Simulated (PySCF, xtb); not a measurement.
C2H2Cl2, SMILES Cl/C=C/Cl.

GFN2-xTB in xtb 6.7.1 at its own geometry gives an orbital gap of 4.23 eV and a dipole moment of 0.00 D.

The structure is a stationary point at TPSSh-D3(BJ)/def2-SVP.

What does PBE/def2-TZVPD in PySCF give? (Estimate from the structure and the level; the computed values follow.)

gap 4.48 eV (levels -6.26 and -1.78 eV), dipole 0.00 D.
